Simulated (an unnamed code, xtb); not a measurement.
Final energies of CH8Si3, multiplicity 1 in kcal/mol relative to the start "[SiH2]=C([SiH3])[SiH3]", each level at its own relaxed geometry (xtb for GFN2-xTB, else the unnamed code in def2-TZVP; the unnamed code runs restricted). Saddle points were followed down their imaginary modes. A star marks a level that ends at another structure (bonds, symmetry or shape) than B3LYP (VWN5). An optimiser finds the nearest stationary point, so a lower structure may exist.

Each isomer stands in the conformation that its start led to.

The structure taken as zero, at B3LYP (VWN5)/def2-TZVP:

```xyz
12

Si    -1.4540    -0.9923    -0.1674
Si     1.6389    -0.4249     0.5101
Si    -0.2382     1.8238    -0.4402
C     -0.0233     0.1783    -0.0428
H     -1.1650    -2.0906    -1.1252
H     -2.6742    -0.2813    -0.6276
H     -1.7476    -1.6203     1.1466
H      1.5693    -1.0103     1.8739
H      2.6205     0.6896     0.5306
H      2.1533    -1.4830    -0.3971
H     -1.5262     2.3880    -0.8887
H      0.8458     2.8231    -0.3694
```
Charge 0, spin multiplicity 1.

Some of these ends are very flat (a mode under 20 cm⁻¹), so their symmetry is not resolved and earns no star.

```csv
start,ends at B3LYP (VWN5) as,GFN2-xTB,PBE,B3LYP (VWN5)
C[Si][SiH2][SiH3],same bonds (C1),9.3*,5.1,9.7
C/[SiH]=[SiH]\[SiH3],same bonds (C1),12.5*,-5.9,1.1
[SiH2]=C([SiH3])[SiH3],same bonds (C2v),0.0,0.0,0.0
C[SiH2][SiH]=[SiH2],same bonds (C1),14.8,-6.0,0.7
C=[SiH][SiH2][SiH3],same bonds (Cs),16.5*,1.9,6.3
[SiH3]/C=[SiH]\[SiH3],same bonds (C1),5.2,1.6,3.7
C[Si](=[SiH2])[SiH3],same bonds (C1),13.0*,-4.8,2.2
```

* C[Si][SiH2][SiH3], GFN2-xTB: same bonds (C1); against B3LYP (VWN5): Si–Si 2.31/2.32 against 2.36/2.40 Å; sorted bond angles differing by up to 22°; C–Si–Si–Si torsions 1° against 90°.
* C/[SiH]=[SiH]\[SiH3], GFN2-xTB: same bonds (C1); against B3LYP (VWN5): Si–Si 2.23/2.31 against 2.16/2.33 Å; sorted bond angles differing by up to 21°; C–Si–Si–Si torsions 62° against 30°.
* C=[SiH][SiH2][SiH3], GFN2-xTB: same bonds (C1); against B3LYP (VWN5): C–Si 1.76 against 1.71 Å; Si–Si 2.30/2.31 against 2.33/2.35 Å; C–Si–Si–Si torsions 52° against 0°.
* C[Si](=[SiH2])[SiH3], GFN2-xTB: same bonds (C1); against B3LYP (VWN5): Si–Si 2.22/2.31 against 2.15/2.33 Å; sorted bond angles differing by up to 13°; H–Si–Si–Si torsions 43/56/77/160/171° against 13/22/108/133/179°.
